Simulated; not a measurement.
`CB(C)[SiH2]F` + HCl → `CB(C)Cl` + `F[SiH3]` at 700 K and 1 bar (cleavage of the B–Si bond).

Computed with an electronic-structure code on PBE0-D4/def2-TZVP structures; ΔE is electronic, products minus reactants. CCSD(T)/CBS adds triple-zeta CCSD(T) − MP2 to the extrapolated MP2 energy (def2 sets, frozen cores). This one scheme is used for every species. One conformer a species, not always the lowest.

| species | CCSD(T)/CBS energy (Eh) | H − E (kJ/mol) | S (J/(mol·K)) |
| --- | --- | --- | --- |
| `CB(C)[SiH2]F` | -494.64628 | 344.4 | 509.7 |
| HCl | -460.38127 | 38.4 | 211.8 |
| `CB(C)Cl` | -564.35192 | 272.5 | 420.6 |
| `F[SiH3]` | -390.72345 | 108.4 | 291.4 |

H − E and S are ideal-gas, rigid-rotor, harmonic terms from PBE0-D4/def2-TZVP, for one conformer and one mirror image of each species. 1 Eh = 2625.50 kJ/mol, R = 8.31446 J/(mol·K).

Problem. By hand: ΔE, ΔH, ΔS and ΔG.

Solution. ΔE = (-564.35192) + (-390.72345) − (-494.64628) − (-460.38127) = -0.04782 Eh = -125.6 kJ/mol. Δ(H − E) = 272.5 + 108.4 − 344.4 − 38.4 = -1.9, so ΔH = -127.5 kJ/mol. ΔS = 420.6 + 291.4 − 509.7 − 211.8 = -9.5 J/(mol·K). ΔG = -127.5 − 700 × (-9.5)/1000 = -120.8 kJ/mol.

Problem. By hand: the equilibrium constant, and the temperature at which ΔG would vanish if ΔH and ΔS stayed fixed.

Solution. log₁₀ K = −ΔG/(RT ln 10) = 9.0. ΔG = 0 at ΔH/ΔS = 13421 K, far beyond where these terms or the molecules hold.

The number of gas molecules stays the same, so ΔS is small and ΔH decides. A doubt of 5 kJ/mol in ΔE shifts log₁₀ K by 0.4 here. Other conformers and mirror images would add mixing entropy, several J/(mol·K) or more a flexible species. Modes under 60 cm⁻¹, often nearly free rotors, make the harmonic entropy too high. These are equilibria of isolated gas molecules and say nothing of rates. Largest T1 diagnostic: 0.011 (customary marks: 0.02 for closed shells, 0.045 for open ones).

Wall-clock times of runs on species here (2 to 13 atoms): PBE0-D4/def2-TZVP relaxation (4 runs), 0.65 to 58 s each; PBE0-D4/def2-TZVP vibrational analysis (4 runs), 1.5 s to 2.1 min each. They ran on 2 to 4 threads of Arm Neoverse V1 or Intel Xeon Platinum 8488C (where recorded). Some hosts were shared, and the program was a development build.
